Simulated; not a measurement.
The astatine ion At19+, configuration [Kr] 4d10 4f14 5s2 5p3 7p1 (not the ground configuration).

All-electron calculation, Dirac Kohn-Sham, LDA (Slater exchange, Perdew-Wang correlation), spin-unpolarised, spherical densities, finite nucleus; open shells fill j = l - 1/2 first; Fermi nuclear charge, rms radius 5.5391 fm. Program: a radial shooting solver on a logarithmic mesh with Libxc functionals.

Energy parts (eV):
part                       energy
total                  -619532.35
kinetic                 730875.30
electron-nucleus      -1546632.10
Hartree                 206732.86
exchange-correlation    -10508.40

Orbitals (lengths in bohr, moments of r in powers of bohr):
orbital  occ.  eigenvalue (eV)      <r>  small-component weight
1s1/2       2        -96054.04  0.01530                1.06e-01
2s1/2       2        -17770.00  0.06362                2.46e-02
2p1/2       2        -17121.80  0.05197                2.47e-02
2p3/2       4        -14523.90  0.06126                2.15e-02
3s1/2       2        -4666.432   0.1653                8.34e-03
3p1/2       2        -4370.072   0.1559                8.31e-03
3p3/2       4        -3783.595   0.1727                7.36e-03
3d3/2       4        -3296.281   0.1496                7.26e-03
3d5/2       6        -3172.652   0.1547                7.01e-03
4s1/2       2        -1426.069   0.3620                2.95e-03
4p1/2       2        -1295.333   0.3616                2.86e-03
4p3/2       4        -1147.084   0.3960                2.49e-03
4d3/2       4        -933.6005   0.3960                2.30e-03
4d5/2       6        -905.6650   0.4065                2.21e-03
4f5/2       6        -626.4284   0.4029                1.88e-03
4f7/2       8        -619.5920   0.4081                1.85e-03
5s1/2       2        -584.2970   0.7360                1.00e-03
5p1/2       2        -532.9987   0.7607                9.41e-04
5p3/2       1        -493.7682   0.8166                8.52e-04
7p1/2       1        -191.0055    2.065                2.65e-04
7p3/2       0        -182.8252    2.151                2.54e-04

The highest occupied level is 7p1/2 at -191.01 eV. The electron density at the nucleus is 3.49e+06 e/bohr^3. The density falls to 0.001 e/bohr^3 at r = 3.14 bohr.

Run time: the calculation behind this needed 0.14 s of wall time on one thread (processor not recorded).
